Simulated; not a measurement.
Consider the cleavage of the Si–Sb bond: `[CH3][Sb]([NH2])[SiH3]` + `O=C[TeH]` → `O=C[Te][SiH3]` + `[CH3][SbH][NH2]`.

Calculated with an electronic-structure code (gas phase, PBE0-D4/def2-TZVP geometries, no zero-point term in ΔE). CCSD(T)/CBS is the MP2 limit (def2-TZVPP, def2-QZVPP) plus CCSD(T) − MP2 in def2-TZVPP, frozen cores. DFT in def2-TZVPP. Elements past krypton have def2 core potentials. For Sb, Te outer-core shells are correlated without core-valence functions, which leaves a few kJ/mol of doubt a bond. One conformer a species, not always the lowest.

```
             level  ΔE (eV)
           ωB97X-V    -0.31
           ωB97M-V    -0.32
            B2PLYP    -0.32
    MP2/def2-TZVPP    -0.35
   CCSD/def2-TZVPP    -0.31
SCS-MP2/def2-QZVPP    -0.35
      HF/CBS(def2)    -0.37
    CCSD/CBS(def2)    -0.32
```

Q: What does CCSD(T)/CBS give? (An estimate is asked.)

A: The calculation gave: -0.32 eV. The listed levels differ from it by 0.01, 0.00, 0.00, -0.03, 0.01, -0.03, -0.05, 0.00 eV.

Largest T1 diagnostic among the species: 0.016.

CCSD(T)/CBS has its own doubt, a few kJ/mol and more with outer-core shells, so smaller differences from it don't rank the levels.

Wall times of runs on species here (5 to 12 atoms): PBE0-D4/def2-TZVPP single point (4 runs), 1.2 to 3.7 s each; CCSD(T)/def2-TZVPP single point (4 runs), 22 s to 4.8 min each. They ran on 2 to 4 threads of Arm Neoverse V1 or Arm Neoverse V2. The hosts were shared with other jobs. The program was a development build.
